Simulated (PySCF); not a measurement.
IK, charge -1, doublet, at the geometry of the source list (a state made from the parent by changing its charge; the spin is typed, not shown lowest) (core potentials on I); CAMB3LYP/def2-SV(P) in PySCF.

This input is right and runs as meant.

The PySCF input:
```python
from pyscf import gto, scf, dft

mol = gto.M(
    atom='''
K    -1.058900   -0.752200   -0.902200
I     1.058900    0.752200    0.902200
''',
    basis='def2-sv(p)',
    ecp={'I': 'def2-sv(p)'},
    charge=-1,
    spin=1,
    verbose=3,
)

mf = dft.UKS(mol)
mf.xc = 'camb3lyp'
mf.kernel()
mf.analyze()
```

It converges to -897.67641 Eh.

Edit:
```diff
     atom='''
-K    -1.058900   -0.752200   -0.902200
-I     1.058900    0.752200    0.902200
+K    -1.05890000   -0.75220000   -0.90220000
+I     1,05890000    0.75220000    0.90220000
 ''',
```

Q: What happens when this is run?

A: A coordinate of atom 2 has a decimal comma. The run ends without an error, but with the wrong result: -897.63553 Eh against -897.67641 Eh for the correct input (25.65 kcal/mol). Signs: nuclear repulsion 0.00 Eh in place of 79.47 Eh.

Edit:
```diff
 ''',
-    basis='def2-sv(p)',
-    ecp={'I': 'def2-sv(p)'},
+    basis='df2-sv(p)',
     charge=-1,
```

Q: What happens when this is run?

A: The basis name is misspelt as df2-sv(p). The run stops with an error: `pyscf.lib.exceptions.BasisNotFoundError: df2-sv(p)`.

Edit:
```diff
 mf.xc = 'camb3lyp'
+mf.grids.level = 0
 mf.kernel()
```

Q: Predict the outcome of the edited job.

A: grids.level = 0 is too coarse. The run ends without an error, but with the wrong result: -897.68569 Eh against -897.67641 Eh for the correct input (-5.82 kcal/mol).

Edit:
```diff
 mf.xc = 'camb3lyp'
+mf.max_cycles = 200
+mf.conv_tol = 1e-2
 mf.kernel()
```

Q: Predict the outcome of the edited job.

A: mf.max_cycles is no attribute (max_cycle is), and conv_tol is loose. The run ends without an error, but with the wrong result: -897.67614 Eh against -897.67641 Eh for the correct input (0.172 kcal/mol).
